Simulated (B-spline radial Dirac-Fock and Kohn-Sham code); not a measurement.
# Form factor and incoherent scattering function of Hs³⁵⁺

System: the Hs³⁵⁺ ion in the configuration 1s2 2s2 2p6 3s2 3p6 3d10 4s2 4p6 4d10 4f14 5s2 5p6 5d5 (predicted ground configuration).

Method: relativistic Hartree-Fock (Dirac-Fock) wave functions, averaged over the configuration. Computed with a radial finite-basis atomic code. f₀ is the Fourier transform of the spherical electron density, S the Waller-Hartree incoherent function, and s = sin θ/λ.

```
s (Å⁻¹)      f₀       S
      0  73.000   0.000
    0.1  72.490   0.417
   0.12  72.268   0.597
   0.15  71.862   0.924
   0.18  71.372   1.314
   0.22  70.594   1.924
   0.27  69.434   2.814
   0.34  67.499   4.248
   0.41  65.263   5.833
    0.5  62.062   7.990
   0.62  57.472  10.912
   0.76  52.048  14.236
   0.93  45.883  18.078
   1.14  39.369  22.490
   1.39  33.237  27.119
   1.71  27.279  31.974
   2.09  21.972  36.696
   2.56  17.435  41.757
   3.13  14.246  47.099
   3.84  11.936  52.418
    4.7   9.637  56.880
   5.76   7.285  60.531
   7.06   5.599  63.629
```

f₀ starts at the number of electrons, 73, and has fallen to half at s ≈ 1.26 Å⁻¹. The sum of ⟨r²⟩ over the electrons is 6.966 bohr².
